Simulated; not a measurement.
Reactions of C2HCl3Hf (`C#[C][Hf]([Cl])([Cl])[Cl]`).

Computed with an electronic-structure code on PBE0-D4/def2-TZVP structures; ΔE is electronic, products minus reactants. CCSD(T)/CBS is the MP2 limit (def2-TZVPP, def2-QZVPP) plus CCSD(T) − MP2 in def2-TZVPP, frozen cores. This one scheme is used for every species. Functionals use def2-TZVPP. Elements past krypton have def2 core potentials. For Br, Hf, I, Te, Ti outer-core shells are correlated without core-valence functions, which leaves a few kJ/mol of doubt a bond. Scalar relativity is left out up to krypton. One conformer a species, not always the lowest.

```
                                                                                                       reaction  ωB97M-V (kJ/mol)  PBE0-D4 (kJ/mol)  CCSD(T)/CBS(def2) (kJ/mol)
                                          `C#[C][Hf]([Cl])([Cl])[Cl]` + H–F → `[F][Hf]([Cl])([Cl])[Cl]` + `C#C`              -154              -145                        -141
                            `C#[C][Hf]([Cl])([Cl])[Cl]` + `CO[SiH3]` → `C[O][Hf]([Cl])([Cl])[Cl]` + `C#C[SiH3]`               -78               -81                         -76
                                         `C#[C][Hf]([Cl])([Cl])[Cl]` + HBr → `[Cl][Hf]([Cl])([Cl])[Br]` + `C#C`              -128              -129                        -130
                              `C#[C][Hf]([Cl])([Cl])[Cl]` + `O[SiH3]` → `[SiH3][O][Hf]([Cl])([Cl])[Cl]` + `C#C`              -140              -133                        -138
                                         `C#[C][Hf]([Cl])([Cl])[Cl]` + H₂S → `[SH][Hf]([Cl])([Cl])[Cl]` + `C#C`               -61               -64                         -61
                             `C#[C][Hf]([Cl])([Cl])[Cl]` + `C=CC[TeH]` → `C=CC[Te][Hf]([Cl])([Cl])[Cl]` + `C#C`               -91               -95                         -98
`C#[C][Hf]([Cl])([Cl])[Cl]` + `[F][Ti]([F])([SH])[Cl]` → `[SH][Hf]([Cl])([Cl])[Cl]` + `C#[C][Ti]([F])([F])[Cl]`                 5                 6                           6
                                           `C#[C][Hf]([Cl])([Cl])[Cl]` + HI → `[Cl][Hf]([Cl])([Cl])[I]` + `C#C`              -114              -118                        -120
                                           `C#[C][Hf]([Cl])([Cl])[Cl]` + H–F → `C#[C][Hf]([F])([Cl])[Cl]` + HCl               -24               -17                         -14
              `C#[C][Hf]([Cl])([Cl])[Cl]` + `N[SiH2]S[SiH3]` → `[NH2][Hf]([Cl])([Cl])[Cl]` + `C#C[SiH2]S[SiH3]`               -28               -29                         -27
```

Largest T1 diagnostic: 0.025, for `[F][Ti]([F])([SH])[Cl]`, so its coupled-cluster energy is less sure.

Wall times of runs on species here (2 to 13 atoms): PBE0-D4/def2-TZVPP single point (24 runs), 0.15 to 13 s each on 2 to 4 threads, plus one NVIDIA H100 GPU for 2 of the runs; B97M-V/def2-TZVPP single point (22 runs), 0.45 to 28 s each on 2 to 4 threads, plus one NVIDIA H100 GPU for 2 of the runs; PBE0-D4/def2-TZVP relaxation (24 runs), 0.6 s to 2.8 min each on 2 to 4 threads, plus one NVIDIA H100 GPU for 3 of the runs; PBE0-D4/def2-TZVP vibrational analysis (21 runs), 1.2 s to 4.4 min each on 2 to 4 threads, plus one NVIDIA H100 GPU for 2 of the runs. They ran on various AMD EPYC, Arm Neoverse and Intel Xeon processors (where recorded). Some hosts and some GPUs were shared with other jobs. The program was a development build.
